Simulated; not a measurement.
`C=[N][AlH][SH]` + SiH₄ → `C=[N][AlH][SiH3]` + H₂S  (formal exchange of groups at the Al–S bond)

Gas-phase electronic energies from the program, PBE0-D4/def2-TZVP geometries. CBS: MP2 limit from def2 TZ/QZ plus the TZ coupled-cluster correction, frozen cores. This one scheme is used for every species. Functionals use def2-TZVPP. HSE06 is defined as in plane-wave codes. Each species was taken in one conformer, which may not be the lowest.

`C=[N][AlH][SH]`:

```xyz
8

C    -0.799    1.846    0.110
N    -0.305    0.726   -0.106
Al    0.393   -0.840   -0.416
S     0.793   -2.103    1.320
H    -0.182    2.742    0.281
H    -1.886    2.016    0.146
H     0.707   -1.294   -1.890
H     1.280   -3.093    0.553
```

SiH₄:

Cartesian coordinates in Å:
```
Si 0.000 0.000 0.000
H -0.255 0.886 1.163
H 0.497 -1.314 0.479
H 1.019 0.623 -0.882
H -1.260 -0.195 -0.760
```

`C=[N][AlH][SiH3]`:

```xyz
10

C    -2.216    0.058   -1.216
N    -1.363   -0.296   -0.384
Al   -0.133   -0.757    0.770
Si    2.007    0.413    0.586
H    -2.926    0.876   -1.022
H    -2.317   -0.425   -2.200
H    -0.522   -1.882    1.814
H     2.344    1.134    1.847
H     3.127   -0.536    0.322
H     1.999    1.416   -0.517
```

H₂S:

Cartesian coordinates in Å:
```
S 0.058 0.167 -0.594
H -0.668 0.630 0.435
H 0.610 -0.797 0.159
```

Is it downhill or uphill in electronic energy at CCSD(T)/CBS, and by how much? (Best estimate.)

The calculation gave: Uphill: ΔE = +1.10 eV.

What do these levels give: PBE-D4, revPBE-D4, PBE-QIDH, HSE06, HF/def2-QZVPP, MP2/def2-QZVPP? (Estimate.)

The calculation gave: PBE-D4 0.93, revPBE-D4 0.95, PBE-QIDH 1.11, HSE06 1.00, HF/def2-QZVPP 1.24, MP2/def2-QZVPP 1.21 eV.

Largest T1 diagnostic among the species: 0.015.

At CCSD(T), def2-SVP lies −0.04 eV from the extrapolated value and def2-TZVPP −0.02 eV. Leaving LDA and LC-ωPBE aside and taking each functional with its dispersion term where it has one, the values, not all of them listed here, spread over 0.21 eV, from PBE-D4 to BHLYP-D4.

Wall times of runs on species here (3 to 10 atoms): CCSD(T)/def2-SVP single point (4 runs), 0.15 to 3.3 s each; PBE0-D4/def2-TZVPP single point (4 runs), 0.25 to 2.9 s each; LC-wPBE/def2-TZVPP single point (2 runs), 2.5 to 2.7 s each; PBE0-D4/def2-TZVP relaxation (4 runs), 0.6 s to 3.9 min each; MP2/def2-QZVPP single point (2 runs), 16 to 20 s each; PBE0-D4/def2-TZVP vibrational analysis (4 runs), 2.9 s to 2.1 min each. They ran on 2 threads of AMD EPYC 7B13 or Intel Xeon 6975P-C (where recorded). Some hosts were shared, and the program was a development build.
